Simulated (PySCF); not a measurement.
AgF, triplet, geometry from GFN2-xTB (such geometries of metal compounds can be far from the true shape) (the multiplicity is a formal guess; the ground state of AgF is a closed-shell singlet) (core potentials on Ag); PBE0/def2-SVP, TDA (PySCF).

Starting point, a job that works:

Here is a job for PySCF.
```python
from pyscf import gto, scf, dft, tdscf

mol = gto.Mole()
mol.atom = '''
    Ag   -0.000000   -0.000000   -0.331953
    F     0.000000    0.000000    1.733533
'''
mol.basis = 'def2-svp'
mol.ecp = {'Ag': 'def2-svp'}
mol.charge = 0
mol.spin = 2
mol.verbose = 3
mol.build()

mf = dft.UKS(mol)
mf.xc = 'pbe0'
mf.kernel()
td = mf.TDA()
td.nstates = 5
td.kernel()
td.analyze(verbose=3)
```

It converges to -246.48236 Eh.

Edit:
```diff
 td = mf.TDA()
-td.nstates = 5
+td.nstate = 5
 td.kernel()
```

**Question.** What happens when this is run?

**Answer.** td.nstate is no attribute, so the default of three states ran. The run ends without an error and gives excitation energies of 0.12, 1.73, 3.22 eV, where the correct input gives 0.12, 1.16, 1.17, 1.73, 2.62 eV. The three roots found are not the lowest three: the iterative solver converged but skipped the states at 1.16, 1.17 and 2.62 eV.

Edit:
```diff
 mf.kernel()
-td = mf.TDA()
+td = mf.TDDFT_TDA()
 td.nstates = 5
```

**Question.** What does the program do after this edit?

**Answer.** The class name is misspelt. The run stops with an error: `AttributeError: 'UKS' object has no attribute 'TDDFT_TDA'`.

Edit:
```diff
 td.nstates = 5
+td.max_cycle = 1
 td.kernel()
```

**Question.** Predict the outcome of the edited job.

**Answer.** td.max_cycle is too small. The run doesn't converge: `TD-SCF states [0, 1, 2, 3] not converged.`.
